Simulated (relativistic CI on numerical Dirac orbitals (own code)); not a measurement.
Computed by Dirac-Coulomb-Breit CI, separate exchange-only KLI orbitals for each configuration, a model potential for QED, unscaled Slater integrals (own radial code, finite nucleus).

Configuration list (outside the closed core [Ar]): 3d¹⁰4s², 3d¹⁰4s4p, 3d¹⁰4p², 3d¹⁰4s4d, 3d¹⁰4s4f, 3d¹⁰4d², 3d¹⁰4f², 3d¹⁰4p4d, 3d¹⁰4p4f, 3d¹⁰4d4f, 3d¹⁰4s5s, 3d¹⁰4s5p, 3d¹⁰4s5d, 3d¹⁰4s5f, 3d¹⁰4s5g, 3d⁹4s²4p, 3d¹⁰4s6s, 3d¹⁰4s6p, 3d¹⁰4s6d, 3d¹⁰4s6f, 3d⁹4s²4d, 3d¹⁰4s7s, 3d⁹4s²4f, 3d⁹4s²5s, 3d⁹4s²5p, 3d⁹4s²5d. Double excitations out of closed p, d and f shells are left out; levels of such configurations are missing from the list, as are those of other unlisted configurations, and high levels can miss mixing partners. These lack a partner that the ground configuration has and come out too high: 3d⁹4s²4p, 3d⁹4s²4d, 3d⁹4s²4f, 3d⁹4s²5s, 3d⁹4s²5p.

At this charge energies of transitions that change n are usually good to better than 1 %, and those within a shell (Δn = 0) to a few per cent.

Outline of the computed level scheme of Lv LXXXVII. Lowest level of each configuration: 3d¹⁰4s² ¹S0 at 0.00 eV; 3d¹⁰4s4p ³P°0 at 193.48 eV; 3d¹⁰4p² ³P0 at 440.15 eV; 3d¹⁰4s4d ³D1 at 1717.80 eV; 3d¹⁰4p4d ³F°2 at 1921.64 eV; 3d¹⁰4s4f ³F°2 at 2239.58 eV; 3d¹⁰4p4f ³G3 at 2452.13 eV; 3d¹⁰4d² ³F2 at 3449.85 eV; 3d¹⁰4s5s ³S1 at 3611.33 eV.

Some strong electric-dipole decays among the lowest 45 levels: 3d¹⁰4s5s ¹S0 → 3d¹⁰4s4p ¹P°1 (1.1e+14 s⁻¹); 3d¹⁰4s5s ³S1 → 3d¹⁰4s4p ³P°2 (9.7e+13 s⁻¹); 3d¹⁰4d² ³P0 → 3d¹⁰4p4d ³D°1 (9.2e+13 s⁻¹); 3d¹⁰4p² ¹S0 → 3d¹⁰4s4p ¹P°1 (7.9e+13 s⁻¹); 3d¹⁰4s4d ³D2 → 3d¹⁰4s4p ³P°1 (6.3e+13 s⁻¹); 3d¹⁰4p4d ³D°1 → 3d¹⁰4p² ³P0 (6.2e+13 s⁻¹); 3d¹⁰4p4d ³F°3 → 3d¹⁰4s4d ³D2 (5.6e+13 s⁻¹); 3d¹⁰4s4p ¹P°1 → 3d¹⁰4s² ¹S0 (5.5e+13 s⁻¹).

LS names give the leading component of a level, which can be under half, so a name can repeat, a term be missing and a line seem to break the LS rules.

The calculation behind this took 1.9 s (wall time) on one thread of Arm Neoverse V2. The host was shared with other jobs.
